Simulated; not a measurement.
```yaml
crystal:
  periodic: [false, false, false]
  atoms:
    - {symbol: C, position_ang: [0.208846, -0.842303, 1.914360]}
    - {symbol: C, position_ang: [0.225913, -0.470538, 0.433035]}
    - {symbol: O, position_ang: [-0.344522, 0.517676, 0.162575]}
    - {symbol: Sn, position_ang: [-0.610536, 0.673620, -1.848740]}
    - {symbol: F, position_ang: [-0.405747, -0.272807, -3.219567]}
    - {symbol: F, position_ang: [-1.807416, 2.274427, -2.161108]}
    - {symbol: F, position_ang: [1.316434, 1.555946, -2.170887]}
    - {symbol: H, position_ang: [-1.201935, -0.967118, 2.132289]}
    - {symbol: H, position_ang: [0.755672, -1.651472, 2.277233]}
    - {symbol: H, position_ang: [0.155915, 0.087618, 2.303253]}
    - {symbol: H, position_ang: [0.320314, -1.204508, 0.073297]}
    - {symbol: H, position_ang: [1.484535, -0.061583, 0.552327]}
basis:
  gaussian: {orbitals: def2-TZVPP, fitting: {mean_field: cc-pVTZ-jkfit}, final_grid: {core_spheres: 20, valence_spheres: 16, degree: 47}}
total_charge: -1
magnetization: {spin_polarized: true, initial_magnetization: 1}
hamiltonian: {xc: {name: HF}}
correlation: {method: mp2}
output: {forces: true}
```

```sh
$ dft run in.yaml --threads 4 --pin off --events-out ev --progress --plain --max-ram 11315MiB
```

Task: How does the program answer? (An estimate is asked.)

Result: the program gave: The program refused the input.
```
Functional definition: HF
  name "HF"
  cite "Fock, Z. Phys. 61, 126 (1930) doi:10.1007/BF01340294"
  parent pbe
  exchange = exact_x
  correlation = 0
Error: <dir> the basis set cc-pVTZ-JKFIT has no functions for Sn
```
